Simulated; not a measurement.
The berkelium ion Bk3+, configuration [Rn] 5f6 7s2 (not the ground configuration). All-electron calculation, scalar-relativistic Kohn-Sham, r2SCAN, spin-polarised, spherical densities, finite nucleus; open shells are filled with parallel spins first (spin-orbit coupling, left out, can overturn this in heavy ions); meta-GGA in the generalised Kohn-Sham scheme; Fermi nuclear charge, rms radius 5.82 fm (estimated from 0.836 A^(1/3) + 0.57 fm). Program: a radial shooting solver on a logarithmic mesh with Libxc functionals.

Normalised radial functions P(r) = r R(r), r in bohr:

| r | 6s down | 7s down |
|---|---|---|
| 0.001128 | 0.0883 | 0.0384 |
| 0.001541 | 0.1045 | 0.0454 |
| 0.002089 | 0.1205 | 0.0524 |
| 0.002854 | 0.1352 | 0.0587 |
| 0.003898 | 0.1446 | 0.0628 |
| 0.005326 | 0.1435 | 0.0624 |
| 0.007218 | 0.1256 | 0.0546 |
| 0.009861 | 0.0823 | 0.0358 |
| 0.01347 | 0.0096 | 0.0042 |
| 0.0184 | -0.0865 | -0.0376 |
| 0.02514 | -0.1791 | -0.0778 |
| 0.03407 | -0.2150 | -0.0934 |
| 0.04655 | -0.1361 | -0.0590 |
| 0.0636 | 0.0687 | 0.0301 |
| 0.08688 | 0.2740 | 0.1191 |
| 0.1177 | 0.2472 | 0.1068 |
| 0.1609 | -0.1001 | -0.0449 |
| 0.2198 | -0.4125 | -0.1788 |
| 0.3002 | -0.1661 | -0.0664 |
| 0.4069 | 0.4361 | 0.1943 |
| 0.5559 | 0.5217 | 0.2071 |
| 0.7594 | -0.2417 | -0.1484 |
| 1.037 | -0.9792 | -0.3892 |
| 1.406 | -0.9795 | -0.1303 |
| 1.921 | -0.5131 | 0.4092 |
| 2.624 | -0.1431 | 0.7110 |
| 3.585 | -0.0207 | 0.5491 |
| 4.859 | -0.0014 | 0.2207 |
| 6.638 | 0.0000 | 0.0394 |
| 9.068 | 0.0000 | 0.0026 |

6s down: eigenvalue -92.808 eV, 5 radial nodes at r = 0.0139, 0.0580, 0.149, 0.327, 0.701 bohr, <r> = 1.30 bohr, 90 % of the charge inside 1.84 bohr. 7s down: eigenvalue -26.989 eV, 6 radial nodes at r = 0.0139, 0.0580, 0.149, 0.325, 0.679, 1.52 bohr, <r> = 2.92 bohr, 90 % of the charge inside 4.09 bohr.

The run behind this took 0.38 s (wall time) on one thread (processor not recorded).
